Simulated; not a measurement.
A geometry optimisation was started from the structure below. Hf(O)2 (intended: SMILES [O]=[Hf]=[O]), every atom displaced at random, sigma 0.40 A.

```xyz
3

Hf     0.9464    -0.5969     0.2621
O      0.8559     0.6483    -0.9035
O     -1.8023    -0.0514     0.6414
```
Charge 0, spin multiplicity 1.

The numbers are results of PBE/def2-TZVP with def2 ECPs, restricted as run, not measurements.

After 7 energy evaluations the energy has fallen by 492.9 kJ/mol and the intended bonds are there. The end point (C2v): minimum.

Final geometry:
```xyz
3

Hf     0.4093    -0.4891     0.3351
O      0.9280     0.6625    -0.9408
O     -1.3372    -0.1734     0.6057
```

Spin–orbit coupling is left out, which matters for heavy atoms. Bonds are judged by distance (1.2 times the sum of covalent radii, 1.32 for bridging hydrogen, 1.5 where pieces are held stiffly; atoms across a flat four-ring of two O, N, S or halogen bridges, and doubly bridged s-block atoms, are not joined).

The first relaxation and Hessian took roughly 24 core-seconds.
